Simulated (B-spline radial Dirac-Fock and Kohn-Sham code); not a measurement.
**EELS cross sections of the Md M3 (3p3/2) edge**

System: atomic mendelevium, [Rn] 5f13 7s2. These are calculated numbers from a radial finite-basis atomic code; the model is the first Born approximation with generalised oscillator strengths from a Dirac-Hartree-Slater potential (longitudinal and transverse terms; continuum final states only, so no white lines or fine structure). The edge is taken at 5539.5 eV (orbital energy of the model).

Input of the calculation (task.json; shells as n, l, electrons):

```json
{"items": [{
  "Z": 101,
  "q": 0,
  "cfg": [[1, 0, 2], [2, 0, 2], [2, 1, 6], [3, 0, 2], [3, 1, 6], [3, 2, 10], [4, 0, 2], [4, 1, 6], [4, 2, 10], [4, 3, 14], [5, 0, 2], [5, 1, 6], [5, 2, 10], [5, 3, 13], [6, 0, 2], [6, 1, 6], [7, 0, 2]],
  "A": 258,
  "rrms": 5.8921,
  "do": "eels",
  "beams": [[60, 5], [60, 10], [60, 20], [80, 20], [100, 5], [100, 10], [100, 50], [100, 100], [120, 100], [200, 5], [200, 10], [200, 100], [300, 10], [300, 20]]
}]}
```

Command: `python xray2_run.py task.json out`

Partial cross sections σ(β, Δ) in barn, integrated over a window Δ above the edge and up to the collection semi-angle β, for parallel illumination:

| E₀ (kV) | β (mrad) | Δ = 25 eV | Δ = 50 eV | Δ = 100 eV | Δ = 200 eV | Δ = 300 eV |
| --- | --- | --- | --- | --- | --- | --- |
| 60 | 5 | 0.0305 | 0.0584 | 0.112 | 0.214 | 0.308 |
| 60 | 10 | 0.120 | 0.231 | 0.444 | 0.845 | 1.22 |
| 60 | 20 | 0.457 | 0.876 | 1.69 | 3.22 | 4.63 |
| 80 | 20 | ? | ? | ? | ? | ? |
| 100 | 5 | 0.0551 | 0.105 | 0.200 | 0.380 | 0.546 |
| 100 | 10 | 0.213 | 0.405 | 0.776 | 1.48 | 2.12 |
| 100 | 50 | 2.75 | 5.32 | 10.3 | 19.9 | 28.8 |
| 100 | 100 | 4.97 | 9.89 | 19.6 | 38.2 | 55.8 |
| 120 | 100 | 4.90 | 9.78 | 19.4 | 37.9 | 55.4 |
| 200 | 5 | 0.124 | 0.234 | 0.446 | 0.846 | 1.21 |
| 200 | 10 | 0.457 | 0.865 | 1.65 | 3.14 | 4.52 |
| 200 | 100 | 4.58 | 9.24 | 18.5 | 36.3 | 53.3 |
| 300 | 10 | 0.725 | 1.37 | 2.62 | 4.99 | 7.19 |
| 300 | 20 | 1.73 | 3.31 | 6.35 | 12.2 | 17.6 |

Problem. Give the row for 80 kV and 20 mrad.

Solution. 0.612 b for 25 eV, 1.17 b for 50 eV, 2.25 b for 100 eV, 4.28 b for 200 eV, 6.16 b for 300 eV.
